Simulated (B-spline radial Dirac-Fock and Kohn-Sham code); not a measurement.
These are calculated numbers from a radial B-spline solver; the model is a relativistic independent-particle model: LDA orbitals of the hole state, radiative multipoles to third order, Auger rates from the Coulomb interaction with a continuum orbital, Dirac-Fock energies. Free neutral atoms.

Task: Order these holes by fluorescence yield, smallest first.
A. Ne K (1s)
B. At M4 (3d3/2)
C. Pr L2 (2p1/2)
D. I L3 (2p3/2)
E. Au M5 (3d5/2)

Result: A (0.0158), E (0.0248), B (0.0351), D (0.0871), C (0.126).
